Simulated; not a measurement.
Input:

Input:
```yaml
crystal:
  periodic: [false, false, false]
  atoms:
    - {symbol: Ga, position_ang: [-0.00000000, -0.00000000, -0.79294171]}
    - {symbol: Cl, position_ang: [0.00000000, 0.00000000, 1.44595253]}
basis:
  gaussian:
    orbitals: def2-SVPD
magnetization: {spin_polarized: false}
correlation: {method: ccsd_t, electrons: outside_noble_gas}
output: {forces: true}
```

Problem. Which total energy does the run end on?

Solution. -2382.65342 Eh (CCSD(T)/def2-SVPD). The basis has 65 functions.
